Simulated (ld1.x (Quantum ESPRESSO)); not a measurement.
# Building the ultrasoft potential for Tm (Z = 69) (LDA (PZ), scalar-relativistic).

```
Element                 : Tm (Z = 69)
Generator               : ld1.x (Quantum ESPRESSO) 7.5
Type                    : ultrasoft
Functional              : LDA (PZ)
Relativity              : scalar-relativistic
Frozen core             : [Kr] 4d10
Valence charge          : 23
Reference configuration : 4f13 5s2 5p6 5d0 6s1.5 6p0 (charge +0.5)
Partial waves           : 5s (bound): rcut 1.60, rcutus 1.90 bohr; 6s (bound): rcut 1.60, rcutus 1.90 bohr; 5p (bound): rcut 2.15, rcutus 2.30 bohr; 6p (bound, empty): rcut 2.15, rcutus 2.30 bohr; 5d (bound, empty): rcut 3.00, rcutus 3.50 bohr; 5d channel at 3.75 Ry: rcut 3.00, rcutus 3.50 bohr; 4f (bound): rcut 0.45, rcutus 0.65 bohr; 4f channel at 1.65 Ry: rcut 0.45, rcutus 0.65 bohr
Local potential         : all-electron potential smoothed inside 1.45 bohr (lloc = -1)
Core correction         : a·sin(br)/r model core inside 0.65 bohr
Augmentation charge     : PSQ, radius 0.35 bohr
```

All-electron outer shells of the reference configuration (LDA (PZ), scalar-relativistic, ld1.x):

```
shell  level (eV)  outermost node (bohr)  outermost maximum (bohr)
   4p     -328.87                   0.26                      0.49
   4d     -174.66                   0.24                      0.50
   5s      -56.79                   0.59                      1.10
   5p      -30.29                   0.64                      1.26
   6s       -6.65                   1.49                      3.17
   4f       -6.53                      –                      0.49
   5d       -3.75                   0.72                      2.05
   6p       -3.31                   1.82                      4.28
```

(1) Does this generation succeed?

Answers

(1) No. ld1.x (Quantum ESPRESSO) 7.5 stopped with "find_q: too many iterations": no Bessel wave vectors were found that match the logarithmic derivative at the chosen radius.

The run behind this lasted 0.16 s of wall time on one thread (processor not recorded).
